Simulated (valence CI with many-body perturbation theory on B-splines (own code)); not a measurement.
Results of a calculation; reference values are marked as such.
Pa⁹⁺: what each term of the Hamiltonian does

Level of theory: valence CI with perturbative core correlation (CI+MBPT): four valence electrons over a frozen Dirac-Fock core [Xe] 4f14 5d10, radial functions for each j: 8 s, 8 p, 9 d, 9 f, 6 g, 3 h, 2 i, with the one-electron correlation potential Σ1, the two-electron term Σ2, the three-electron term Σ3, Breit, model QED; selected CI, second order for the rest, scaled by the run's own slope (own B-spline code, finite nucleus).

No measured levels were compared; by estimate levels hold to about 250 cm⁻¹ or 0.2 % of their energy and the worst to 1 %, as in measured heavy ions of charge 2 to 7; those with d or f electrons hold less well. Core correlation moves these levels by up to 18000 cm⁻¹, and in measured spectra 5 to 20 % of such shifts remained as error; rates that hang on mixing are uncertain with them.

Each rung adds one term. CI alone is the Dirac-Coulomb CI over the frozen core; QED comes last and gives the full result, which names the levels. Energies are above (6s^2 6p1/2^2) J=0 on the same rung, in cm⁻¹. A blank means that the level has no clear partner on that rung.

Levels are named by their leading jj configuration (3d3/2^4 stands for four electrons in 3d with j = 3/2), which in mixed levels can hold well under half, so a name can repeat and another be missing.

```tsv
Level	CI alone	+ Σ1	+ Σ2	+ Σ3	+ Breit	Full
(6s^2 6p1/2 6p3/2) J=1	83056	85621	86848	87074	86080	86136
(6s^2 6p1/2 6p3/2) J=2	90233	92855	93522	93965	92951	93003
(5f5/2 6s^2 6p1/2) J=3	171536	172910	163067	162997	160814	160516
(5f5/2 6s^2 6p1/2) J=2		178319	171115	171014	168834	168572
(5f7/2 6s^2 6p1/2) J=3	182332	184531	174357	174353	171925	171659
(5f7/2 6s^2 6p1/2) J=4	184577	186806	177413	176944	174491	174225
(6s^2 6p3/2^2) J=2		190493	189405	189532	187496	187563
(6s^2 6p3/2^2) J=0	199691	205049	205705	205921	203922	204020
(6s 6p1/2^2 6p3/2) J=2	235073	239422	244350	244551	244115	243052
(5f5/2 6s^2 6p3/2) J=3	260965	264986	256593	256918	253736	253482
(5f5/2 6s^2 6p3/2) J=4	266156	270568	262235	262277	258991	258767
(5f5/2 6s^2 6p3/2) J=2	269562	273604	264536	264436	261261	261004
(5f7/2 6s^2 6p3/2) J=5	271461	276347	268105	267781	264369	264152
(5f7/2 6s^2 6p3/2) J=3	272209	277000	268214	268343	264943	264721
(5f5/2 6s^2 6p3/2) J=1	274610	278726	269075	268837	265670	265411
(6s 6p1/2^2 6p3/2) J=1	263059	267870	268109	268250	267773	266743
(5f7/2 6s^2 6p3/2) J=4	278821	283310	274924	274280	270936	270703
(5f7/2 6s^2 6p3/2) J=2	287523	292456	283410	282562	279142	278917
(5f5/2 6s 6p1/2^2) J=2		311885	311934	312683	311212	310378
```

**Question.** How does the ionisation energy move along the ladder, and which term matters most?

**Answer.** CI alone 136.87, + Σ1 138.95, + Σ2 138.58, + Σ3 138.57, + Breit 138.38, + QED 138.38 eV. The largest step is Σ1, 2.08 eV. NIST lists 137 ± 2.2 eV (theoretical).

Time and hardware: the calculation behind this needed 7.7 min (wall time) on one thread of Intel Xeon at 2.3 GHz. The host was shared with other jobs, which can slow a run.
